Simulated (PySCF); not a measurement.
Level of theory: TPSSh-D3(BJ)/def2-TZVP // PBE-D3(BJ)/def2-SVP (PySCF). Isolated molecules, 0 K electronic values unless said otherwise. One relaxed conformer stands for a flexible species; it need not be the lowest. 

Reference species: [Zr(NH2)(OCH3)3] (neutral, multiplicity 1).

The HOMO–LUMO gap comes out as 5.83 eV. The charge on the central atom (Mulliken) is 1.75 e and the LUMO comes out as -0.18 eV. The HOMO comes out as -6.01 eV.

Changed species: [Zr(NH2)4] (0 of 4 NH2 replaced by OCH3; the reference has 3 of 4 NH2 replaced by OCH3).

### Question
Give the shifts of the HOMO–LUMO gap, charge on the central atom (Mulliken), LUMO and HOMO.

### Answer
the HOMO–LUMO gap drops by 0.25 eV, to 5.58 eV; the charge on the central atom (Mulliken) decreases by 0.03 e, to 1.72 e; the LUMO falls by 0.17 eV, to -0.35 eV; the HOMO rises by 0.08 eV, to -5.93 eV.
